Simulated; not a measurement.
Results of a calculation; reference values are marked as such.
Mn+, 24 electrons, occupied as [Ar] 3d5 4s1.

Level of theory: Dirac Kohn-Sham, PBEsol, spin-unpolarised, spherical densities, point nucleus; open shells fill j = l - 1/2 first (a radial shooting solver on a logarithmic mesh with Libxc functionals).

Energy parts (hartree):
part                       energy
total                 -1156.88362
kinetic                1171.60034
electron-nucleus      -2758.14821
Hartree                 480.28514
exchange-correlation    -50.62090

Orbitals (lengths in bohr, moments of r in powers of bohr; <r^-3> diverges for s and p1/2):
orbital  occ.  eigenvalue (hartree)     <r^2>       <r^4>   <1/r>  <r^-3>
1s1/2       2             -236.2805  0.004995  0.00006417   24.91       -
2s1/2       2             -27.59578   0.09234     0.01493   5.318       -
2p1/2       2             -23.68706   0.07408     0.01123   5.263       -
2p3/2       4             -23.30435   0.07574     0.01169   5.177   408.6
3s1/2       2              -3.44749    0.8399       1.148   1.662       -
3p1/2       2              -2.33436    0.9544       1.607   1.535       -
3p3/2       4              -2.28769    0.9738       1.674   1.515   50.14
3d3/2       4              -0.55023     1.853       9.201   1.144   4.148
3d5/2       1              -0.54582     1.871       9.387   1.139   4.078
4s1/2       1              -0.43627     8.947       128.0  0.4651       -

The highest occupied level is 4s1/2 at -11.871 eV. Summed over all electrons, <r^2> = 26.36 bohr^2, which gives a Langevin (diamagnetic) susceptibility term of -20.9 x 10^-6 cm^3/mol.

Timing: the calculation behind this took 0.11 s of wall time on one thread (processor not recorded).
